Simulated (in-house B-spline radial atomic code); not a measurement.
## LDA VWN5 excitations of No III (No2+)

Method: LDA VWN5. Computed with an all-electron radial atomic-structure program (B-spline basis): linear response of the closed shell [Rn] 5f14 with the functional's adiabatic kernel; scalar-relativistic (spin-free one-electron X2C), finite nucleus, no spin-orbit coupling, no double excitations, S, P, D and F terms only; shells from n = 4 respond. Only terms of natural parity with L up to 3 were computed.

Spin-orbit coupling is strong here, so these LS terms don't match observed levels.

Command:
```bash
python run_td.py task.json out
```
Settings (radii: box in bohr, nucleus in fm):
```
Z                        102
electrons                100
configuration            [Rn] 5f14
hamiltonian              x2c
method                   lda,vwn
box_radius               8
wall_radius              8
rms_radius               5.89892
intervals                67
```

Time taken, with all properties: 8.3 s on 1 thread of Arm Neoverse N1 (shared host).

Confined states, up to the first strongly mixed one, which can leave gaps near the end. Labels give the largest channel, * marks a mixed state, and oscillator strengths are full-response dipole values. Semilocal kernels can invert the small singlet-triplet splittings of Rydberg terms. Energies in eV:

```tsv
state	full response	Tamm-Dancoff	oscillator strength
5f → 7s 3F	4.799	4.803	-
5f → 7s 1F	4.919	4.922	-
5f → 6d 3P	7.478	7.518	-
5f → 6d 3F	7.759	7.770	-
5f → 6d 1F	8.167	8.186	-
5f → 6d 1P	9.258	9.674	0.284
5f → 7p 3D	11.085	11.088	-
5f → 7p 1D	?	?	-
5f → 8s 3F	?	?	-
5f → 8s 1F	17.076	17.077	-
```

Where does 5f → 7p 1D lie?

At 11.266 eV in full response, 11.280 eV in Tamm-Dancoff.

Where does 5f → 8s 3F lie?

At 17.027 eV in full response, 17.029 eV in Tamm-Dancoff.

How large is the singlet-triplet splitting of 5f → 7s (F terms) in Tamm-Dancoff?

0.12 eV, from the unrounded values.

What polarisabilities and dispersion coefficient does the method give?

Dipole 8.698 bohr³, quadrupole 21.88 bohr⁵, C6 61.34 hartree·bohr⁶ for two such species.
